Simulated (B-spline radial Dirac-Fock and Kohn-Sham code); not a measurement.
# Compton profile of Hs⁹¹⁺

System: hassium as Hs⁹¹⁺, [Ne] 3s2 3p5 (predicted ground configuration).

Method: the impulse approximation on relativistic Hartree-Fock (Dirac-Fock) wave functions, averaged over the configuration. Computed with a radial B-spline solver. pz is in atomic units of momentum; subshell profiles are per electron, for a selection of subshells; open shells are spread over both j values by their weights.

```csv
pz,J total,J 2s1/2,J 2p1/2,J 3p3/2
0,0.3391,0.0203,0.00950,0.0281
1,0.3382,0.0203,0.00950,0.0281
1.2,0.3379,0.0203,0.00950,0.0281
1.4,0.3375,0.0203,0.00950,0.0281
1.6,0.3370,0.0202,0.00950,0.0281
1.8,0.3364,0.0202,0.00950,0.0281
2,0.3358,0.0202,0.00950,0.0281
2.5,0.3339,0.0201,0.00950,0.0281
3,0.3317,0.0200,0.00950,0.0280
4,0.3260,0.0198,0.00950,0.0279
5,0.3186,0.0194,0.00950,0.0276
7,0.2995,0.0186,0.00949,0.0266
10,0.2621,0.0171,0.00945,0.0232
15,0.1927,0.0138,0.00928,0.0143
20,0.1378,0.0103,0.00891,0.00663
30,0.08259,0.00473,0.00756,0.00167
40,0.05520,0.00184,0.00578,0.00151
60,0.02445,0.000501,0.00282,0.000741
100,0.007061,0.000408,0.000616,8.22e-05
```

J(0) = 0.3391. The 3p3/2 subshell gives the largest part, 28 %.

Mean momentum ⟨p⟩ by subshell (a.u.): 1s1/2 159, 2s1/2 56.7, 2p1/2 72.2, 2p3/2 50.7, 3s1/2 28.7, 3p1/2 33.8, 3p3/2 27.6.
